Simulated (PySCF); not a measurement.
Several orderings of computed values.

Species are written as SMILES; each is one conformer at its optimised geometry, gas phase, non-relativistic unless stated; the electronic structure was computed with PySCF and density fitting.

The conformers computed, where there is a choice (atom-mapped SMILES and torsion angles):
- `[CH3:1][S:2][SiH2:3][C:4]#[C:5][SiH3:6]`: C1–S2–Si3–C4 54°
- `[SiH3:1][CH2:2][c:3]1[cH:4][cH:5][n:6]([SiH3:7])[cH:8]1`: Si1–C2–C3–C4 -83°
- `[CH:1]#[C:2][C@@H:3]([CH3:4])[Si@@H:5]([C:6]#[CH:7])[SiH2:8][PH2:9]`: C2–C3–Si5–C6 172°, C3–Si5–Si8–P9 167°, H–P9–Si8–Si5 61°, H–P9–Si8–Si5 154°
- `[CH3:1][CH2:2]/[C:3](=[CH:4]\[SiH2:5][CH2:6][F:7])[CH2:8][C:9]#[N:10]`: C1–C2–C3–C4 97°, C3–C4–Si5–C6 -174°, C4–Si5–C6–F7 -178°, C2–C3–C8–C9 -69°
- `[CH3:1][C@@H:2]([F:3])[C@@H:4]1[CH2:5][CH2:6][Si@H:7]1[CH2:8][C:9]#[N:10]`: C1–C2–C4–C5 -62°, C6–Si7–C8–C9 159°
- `[OH:1][Si@@H:2]([SiH3:3])[Si@H:4]([F:5])[SiH3:6]`: O1–Si2–Si4–F5 27°, H–O1–Si2–Si3 -173°

The conformers of `O=CO[Si@@H]1C[C@@H](F)C[C@@H]1[SiH3]` aren't listed.

Question: Rank by HOMO energy, lowest first (PBE0/pcSseg-1 at GFN2-xTB geometries).
A. `[SiH3]Cc1ccn([SiH3])c1`
B. `CC/C(=C\[SiH2]CF)CC#N`
C. `C#C[C@@H](C)[Si@@H](C#C)[SiH2]P`
D. `O=CO[Si@@H]1C[C@@H](F)C[C@@H]1[SiH3]`
E. `CS[SiH2]C#C[SiH3]`

Answer: D (-8.33 eV), B (-8.03 eV), C (-7.38 eV), E (-6.87 eV), A (-6.04 eV).

Question: Rank by HOMO–LUMO gap, highest first (PBE0/pcSseg-1 at GFN2-xTB geometries).
A. `CS[SiH2]C#C[SiH3]`
B. `C([SiH3])c1cn([SiH3])cc1`
C. `[Si@@H]1(CC#N)CC[C@H]1[C@@H](C)F`
D. `CC/C(=C\[SiH2]CF)CC#N`
E. `O=CO[Si@@H]1C[C@@H](F)C[C@@H]1[SiH3]`
F. `C#C[C@@H](C)[Si@@H](C#C)[SiH2]P`

Answer: C (8.27 eV), E (8.08 eV), D (7.07 eV), F (6.66 eV), B (6.34 eV), A (5.98 eV).

Question: Rank by smallest rotational constant, lowest first (GFN2-xTB).
A. `[C@H](C)(F)[C@@H]1CC[Si@H]1CC#N`
B. `CC/C(=C\[SiH2]CF)CC#N`
C. `C#C[C@@H](C)[Si@@H](C#C)[SiH2]P`
D. `O[Si@@H]([SiH3])[Si@H](F)[SiH3]`

Answer: B (0.399 GHz), C (0.467 GHz), A (0.587 GHz), D (0.667 GHz).

Question: Rank by dipole moment, highest first (PBE0/pcSseg-1 at GFN2-xTB geometries).
A. `CS[SiH2]C#C[SiH3]`
B. `CC/C(=C\[SiH2]CF)CC#N`
C. `[SiH3]Cc1ccn([SiH3])c1`
D. `C1[Si@@H](CC#N)[C@H]([C@H](F)C)C1`

Answer: D (4.21 D), B (3.51 D), A (1.90 D), C (1.63 D).

Question: Give the two extremes of that set in atomic units.

Answer: `[SiH3]Cc1ccn([SiH3])c1`: 0.64 au; `C[C@@H](F)[C@@H]1CC[Si@H]1CC#N`: 1.66 au.

Cost: 7 timed runs behind this (inputs of 14 to 22 atoms) took 39 s to 2.1 min of wall time each (median 78 s), on one thread of various Arm Neoverse processors. The hosts were shared, so the times are rough.
